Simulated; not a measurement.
Program: an electronic-structure code.

input.yaml

```yaml
crystal:
  periodic: [false, false, false]
  atoms:
    - { symbol: B, position_ang: [0.023327, 0.255829, -0.000839] }
    - { symbol: H, position_ang: [-0.234438, 0.767043, 1.055307] }
    - { symbol: F, position_ang: [1.271624, 0.141854, -0.412319] }
    - { symbol: F, position_ang: [-0.933953, -0.072829, -0.846979] }
    - { symbol: "N", position_ang: [0.052938, -2.295417, 1.105364] }
    - { symbol: H, position_ang: [-0.668276, -2.228967, 0.394153] }
    - { symbol: H, position_ang: [0.958188, -2.07216, 0.704072] }
    - { symbol: H, position_ang: [-0.15361, -1.658954, 1.868641] }
basis:
  gaussian: { orbitals: def2-SVP }
hamiltonian:
  xc: pbe0
  dispersion: d4
neb:
  order_check: false
  images: 5
  f_tol: 0.03
  max_iterations: 3
  final_atoms:
    - { symbol: B, position_ang: [0.2443823, -0.63658082, -0.70196831] }
    - { symbol: H, position_ang: [-0.55391807, -0.02567742, 3.13291645] }
    - { symbol: F, position_ang: [1.39194879, -0.00574973, -0.92717797] }
    - { symbol: F, position_ang: [-0.82858369, -0.22506238, -1.36875141] }
    - { symbol: "N", position_ang: [0.17018177, -1.70032745, 0.19875281] }
    - { symbol: H, position_ang: [-0.68825457, -2.20223769, 0.37553861] }
    - { symbol: H, position_ang: [0.97556001, -2.03810839, 0.70588945] }
    - { symbol: H, position_ang: [-0.39551653, -0.32985712, 2.45220037] }
  initial_path:
    images:
      - { positions_ang: [[0.023327, 0.255829, -0.000839], [-0.234438, 0.767043, 1.055307], [1.271624, 0.141854, -0.412319], [-0.933953, -0.072829, -0.846979], [0.052938, -2.295417, 1.105364], [-0.668276, -2.228967, 0.394153], [0.958188, -2.07216, 0.704072], [-0.15361, -1.658954, 1.868641]] }
      - { positions_ang: [[0.02355346, 0.16941488, -0.00309753], [-0.170114, 0.51396466, 1.21385537], [1.2457907, 0.09049101, -0.48100325], [-0.98596606, -0.04995603, -0.80319562], [0.0585396, -2.11470369, 0.93388851], [-0.58834093, -2.3237415, 0.27789746], [0.83687971, -2.04675666, 0.96259222], [-0.10454248, -1.40231367, 1.76646284]] }
      - { positions_ang: [[0.02377991, 0.08300075, -0.00535605], [-0.10579, 0.26088632, 1.37240374], [1.21995739, 0.03912802, -0.54968749], [-1.03797911, -0.02708306, -0.75941224], [0.0641412, -1.93399038, 0.76241302], [-0.50840585, -2.418516, 0.16164191], [0.71557142, -2.02135332, 1.22111243], [-0.05547495, -1.14567334, 1.66428468]] }
      - { positions_ang: [[0.02400637, -0.00341337, -0.00761458], [-0.04146601, 0.00780799, 1.53095211], [1.19412409, -0.01223497, -0.61837174], [-1.08999217, -0.00421008, -0.71562886], [0.06974281, -1.75327707, 0.59093753], [-0.42847078, -2.51329049, 0.04538637], [0.59426312, -1.99594998, 1.47963265], [-0.00640743, -0.88903301, 1.56210652]] }
      - { positions_ang: [[0.09746501, -0.21446919, -0.23906582], [-0.21228336, -0.00335382, 2.06494022], [1.26006566, -0.01007323, -0.72130715], [-1.00285601, -0.07782752, -0.93333638], [0.10322246, -1.7356272, 0.46020929], [-0.51506537, -2.40960622, 0.15543711], [0.72136208, -2.01000279, 1.22171825], [-0.13611046, -0.70264104, 1.85880447]] }
      - { positions_ang: [[0.17092365, -0.425525, -0.47051706], [-0.38310072, -0.01451562, 2.59892834], [1.32600722, -0.00791148, -0.82424256], [-0.91571985, -0.15144495, -1.15104389], [0.13670211, -1.71797732, 0.32948105], [-0.60165997, -2.30592195, 0.26548786], [0.84846105, -2.02405559, 0.96380385], [-0.2658135, -0.51624908, 2.15550242]] }
      - { positions_ang: [[0.2443823, -0.63658082, -0.70196831], [-0.55391807, -0.02567742, 3.13291645], [1.39194879, -0.00574973, -0.92717797], [-0.82858369, -0.22506238, -1.36875141], [0.17018177, -1.70032745, 0.19875281], [-0.68825457, -2.20223769, 0.37553861], [0.97556001, -2.03810839, 0.70588945], [-0.39551653, -0.32985712, 2.45220037]] }
  spring: -5.0
```

Run as:

```bash
$ dft run input.yaml --threads 1 --pin off --max-ram 2048MiB --backend cpu --events-out ev --progress --plain --runs-dir out
```

Does this input run?

The input was rejected before any iteration.

```
Error: invalid value for `neb.spring`: must be finite and > 0; got -5 eV/Å²
```

Timing: the PBE0-D4/def2-SVP path search behind this (8 atoms in its input) lasted 0.03 s of wall time on one thread of Arm Neoverse V1. The host was shared, and the program was a development build.
